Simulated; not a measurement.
Ti(OPh)Me3 (C₉H₁₄OTi). The state is a singlet with charge 0. Geometry r2SCAN-D4/def2-SVP.

Cartesian coordinates in Å:
```
Ti -1.478 -0.955 -0.140
O 0.029 -0.007 -0.026
C 1.150 0.724 0.085
C 2.327 0.301 -0.556
C 3.489 1.065 -0.435
C 3.491 2.245 0.317
C 2.315 2.659 0.953
C 1.145 1.907 0.842
H 2.307 -0.623 -1.139
H 4.404 0.733 -0.936
H 4.405 2.839 0.407
H 2.308 3.581 1.544
H 0.218 2.216 1.333
C -1.201 -2.628 -1.318
H -2.194 -3.095 -1.464
H -0.538 -3.353 -0.813
H -0.775 -2.380 -2.306
C -2.980 0.193 -0.965
H -3.941 -0.335 -0.819
H -2.803 0.317 -2.049
H -3.042 1.191 -0.497
C -2.070 -1.562 1.741
H -2.336 -0.689 2.364
H -1.269 -2.131 2.245
H -2.961 -2.210 1.633
```

The 6-31G sets use Cartesian d functions. B3LYP takes the VWN-RPA correlation. The restricted singlet is unstable towards broken spin symmetry in Hartree–Fock (as tested in another run); at HF/6-31G, PBE-D4/def2-SVP, r2SCAN-D4/def2-TZVP, B97M-V/def2-TZVP and others this wasn't settled.

Question: Estimate the orbital energies around the gap (eV) with HF/6-31G, PBE-D4/def2-SVP, r2SCAN-D4/def2-TZVP, B97M-V/def2-TZVP, B3LYP-D4/6-31G.

Answer: 
```json
{"orbital": "HOMO−9", "HF/6-31G": "-14.35", "PBE-D4/def2-SVP": "-9.06", "r2SCAN-D4/def2-TZVP": "-9.57", "B97M-V/def2-TZVP": "-9.66", "B3LYP-D4/6-31G": "-10.30"}
{"orbital": "HOMO−8", "HF/6-31G": "-14.12", "PBE-D4/def2-SVP": "-8.76", "r2SCAN-D4/def2-TZVP": "-9.12", "B97M-V/def2-TZVP": "-9.25", "B3LYP-D4/6-31G": "-9.97"}
{"orbital": "HOMO−7", "HF/6-31G": "-13.94", "PBE-D4/def2-SVP": "-8.67", "r2SCAN-D4/def2-TZVP": "-9.07", "B97M-V/def2-TZVP": "-9.18", "B3LYP-D4/6-31G": "-9.89"}
{"orbital": "HOMO−6", "HF/6-31G": "-12.99", "PBE-D4/def2-SVP": "-8.33", "r2SCAN-D4/def2-TZVP": "-8.71", "B97M-V/def2-TZVP": "-8.70", "B3LYP-D4/6-31G": "-9.27"}
{"orbital": "HOMO−5", "HF/6-31G": "-12.66", "PBE-D4/def2-SVP": "-7.42", "r2SCAN-D4/def2-TZVP": "-7.80", "B97M-V/def2-TZVP": "-7.93", "B3LYP-D4/6-31G": "-8.54"}
{"orbital": "HOMO−4", "HF/6-31G": "-11.23", "PBE-D4/def2-SVP": "-6.51", "r2SCAN-D4/def2-TZVP": "-6.85", "B97M-V/def2-TZVP": "-6.95", "B3LYP-D4/6-31G": "-7.48"}
{"orbital": "HOMO−3", "HF/6-31G": "-11.01", "PBE-D4/def2-SVP": "-6.34", "r2SCAN-D4/def2-TZVP": "-6.57", "B97M-V/def2-TZVP": "-6.64", "B3LYP-D4/6-31G": "-7.19"}
{"orbital": "HOMO−2", "HF/6-31G": "-10.97", "PBE-D4/def2-SVP": "-6.17", "r2SCAN-D4/def2-TZVP": "-6.54", "B97M-V/def2-TZVP": "-6.58", "B3LYP-D4/6-31G": "-7.13"}
{"orbital": "HOMO−1", "HF/6-31G": "-9.23", "PBE-D4/def2-SVP": "-6.09", "r2SCAN-D4/def2-TZVP": "-6.48", "B97M-V/def2-TZVP": "-6.52", "B3LYP-D4/6-31G": "-6.93"}
{"orbital": "HOMO", "HF/6-31G": "-8.48", "PBE-D4/def2-SVP": "-5.63", "r2SCAN-D4/def2-TZVP": "-5.84", "B97M-V/def2-TZVP": "-5.82", "B3LYP-D4/6-31G": "-6.22"}
{"orbital": "LUMO", "HF/6-31G": "2.36", "PBE-D4/def2-SVP": "-2.58", "r2SCAN-D4/def2-TZVP": "-2.47", "B97M-V/def2-TZVP": "-2.42", "B3LYP-D4/6-31G": "-1.51"}
{"orbital": "LUMO+1", "HF/6-31G": "2.81", "PBE-D4/def2-SVP": "-2.50", "r2SCAN-D4/def2-TZVP": "-2.39", "B97M-V/def2-TZVP": "-2.34", "B3LYP-D4/6-31G": "-1.40"}
{"orbital": "LUMO+2", "HF/6-31G": "2.85", "PBE-D4/def2-SVP": "-1.55", "r2SCAN-D4/def2-TZVP": "-1.49", "B97M-V/def2-TZVP": "-1.54", "B3LYP-D4/6-31G": "-0.61"}
{"orbital": "LUMO+3", "HF/6-31G": "3.07", "PBE-D4/def2-SVP": "-1.20", "r2SCAN-D4/def2-TZVP": "-1.21", "B97M-V/def2-TZVP": "-1.28", "B3LYP-D4/6-31G": "-0.37"}
{"orbital": "LUMO+4", "HF/6-31G": "3.19", "PBE-D4/def2-SVP": "-1.13", "r2SCAN-D4/def2-TZVP": "-1.08", "B97M-V/def2-TZVP": "-1.02", "B3LYP-D4/6-31G": "-0.05"}
{"orbital": "LUMO+5", "HF/6-31G": "3.21", "PBE-D4/def2-SVP": "-0.83", "r2SCAN-D4/def2-TZVP": "-0.87", "B97M-V/def2-TZVP": "-1.00", "B3LYP-D4/6-31G": "-0.03"}
```

Cost: 5 timed runs behind this (inputs of 25 atoms) needed 4.4 to 43 s of wall time each (median 6.5 s), on 4 threads of Intel Xeon Platinum 8259CL. For example: PBE-D4/def2-SVP single point, 6 s; B3LYP-D4/6-31G single point, 6.5 s; r2SCAN-D4/def2-TZVP single point, 20 s; B97M-V/def2-TZVP single point, 43 s. Launch command: `dft run in.yaml --threads 4 --pin off --events-out ev --progress --plain --max-ram 6963MiB`. This isn't a like-for-like benchmark. The hosts were shared with other jobs. The program was a development build.
